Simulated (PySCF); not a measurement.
Input for PySCF:
```python
from pyscf import gto, scf

mol = gto.M(
    atom='''
Br   -1.637572   -0.089585    0.005101
B    -0.015494    0.824729   -0.031273
Br    1.639785   -0.028233   -0.000634
''',
    basis='def2-qzvpp',
    charge=0,
    spin=1,
    verbose=4,
)

mf = scf.UHF(mol)
mf = mf.density_fit(auxbasis='def2-universal-jkfit')
mf.kernel()
```

Task: What does this run give for the nuclear repulsion energy, Mulliken (on the basis functions themselves) charges in atom order, total energy, HOMO energy, number of basis functions?

Result: 
```yaml
nuclear_repulsion_energy: 297.2087 Eh
Mulliken (on the basis functions themselves) charges in atom order: Br1 -0.07, B2 0.15, Br3 -0.07
total_energy: -5169.629729 Ha
HOMO energy: -9.61 eV
number_of_basis_functions: 235
```

These values belong to the state on which the SCF converged, which isn't shown to be the lowest.
